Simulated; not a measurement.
The numbers below are computed, except where a source is named.
Trend from Rf+ to Hs+: ionisation energy by Delta-SCF between NIST ground configurations, and size. Code: a radial shooting solver on a logarithmic mesh with Libxc functionals. Model: scalar-relativistic Kohn-Sham, r2SCAN, spin-polarised, spherical densities, finite nucleus; open shells are filled with parallel spins first (spin-orbit coupling, left out, can overturn this in heavy ions); meta-GGA in the generalised Kohn-Sham scheme; Fermi nuclear charge, rms radius of each element as measured or else 0.836 A^(1/3) + 0.57 fm.

species      configuration  configuration of the ion  IE (eV)  NIST (eV)       kind  outermost  <r> outermost (bohr)
Rf+      [Rn] 5f14 6d1 7s2             [Rn] 5f14 7s2   13.788      14.35     theory         7s                  3.08
Db+      [Rn] 5f14 6d2 7s2         [Rn] 5f14 6d2 7s1   15.619         14     theory         7s                  2.97
Sg+      [Rn] 5f14 6d3 7s2         [Rn] 5f14 6d3 7s1   16.182       17.1  semi-emp.         7s                  2.88
Bh+      [Rn] 5f14 6d4 7s2         [Rn] 5f14 6d4 7s1   16.706       17.5  semi-emp.         7s                  2.80
Hs+      [Rn] 5f14 6d5 7s2         [Rn] 5f14 6d5 7s1   17.205       18.2  semi-emp.         7s                  2.73

Reference values: NIST Atomic Spectra Database (exp. = measured, semi-emp. = semi-empirical, theory = theoretical value adopted there). Open shells are spherical and high-spin; term and fine-structure splittings are not resolved. Spin-orbit splitting is averaged out at the scalar-relativistic level.

Run times: 10 timed runs behind this needed 0.31 to 0.34 s of wall time each (median 0.32 s), on one thread (processor not recorded).
